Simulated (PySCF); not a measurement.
Several species in one continuum solvent.

All values: PBE0/pcSseg-1 (PySCF, non-relativistic), each on one gas-phase PBE0-D3(BJ)/def2-SVP geometry that isn't relaxed in the solvent. The solvent is an IEF-PCM continuum (cavity from Bondi-type radii × 1.2). Only the electrostatic response of the medium enters. Spin–orbit coupling is left out although an atom past zinc is present.

Task: Order them by E(solvent) − E(gas) in chloroform (ε = 4.711), most negative first (kcal/mol).
A. `[SH][GeH3]`
B. `c1([SiH3])ccc(cc1)[SiH3]`
C. `[CH3:1][CH2:2][c:3]1[cH:4][cH:5][cH:6][n:7][cH:8]1` with C1–C2–C3–C4 -87°
D. `[O:1]=[CH:2][N:3]1[BH:4][NH:5][BH:6][NH:7][BH:8]1` with O1–C2–N3–B4 -1°

Result: D (-4.8), C (-3.6), A (-1.8), B (-1.6).

| SMILES | charge | ΔE (kcal/mol) | polarisation term (kcal/mol) | HOMO shift (eV) | dipole gas (D) | dipole solvent (D) | atoms |
| --- | --- | --- | --- | --- | --- | --- | --- |
| O=CN1BNBNB1 | 0 | -4.8 | -5.4 | -0.17 | 3.72 | 4.47 | 14 |
| CCc1cccnc1 | 0 | -3.6 | -4.1 | -0.09 | 2.49 | 3.15 | 17 |
| [SH][GeH3] | 0 | -1.8 | -2.1 | -0.01 | 1.55 | 1.93 | 6 |
| [SiH3]c1ccc([SiH3])cc1 | 0 | -1.6 | -1.7 | +0.05 | 0.02 | 0.03 | 18 |

The polarisation term is half the interaction of the solute with the induced surface charges.

Run times: 8 timed runs behind this (PBE0/pcSseg-1 NMR shielding; inputs of 6 to 18 atoms) took 4 to 91 s of wall time each (median 36 s), on one thread of Intel Xeon 6975P-C or Intel Xeon at 2.5 GHz (where recorded). Some hosts were shared, so the times are rough.
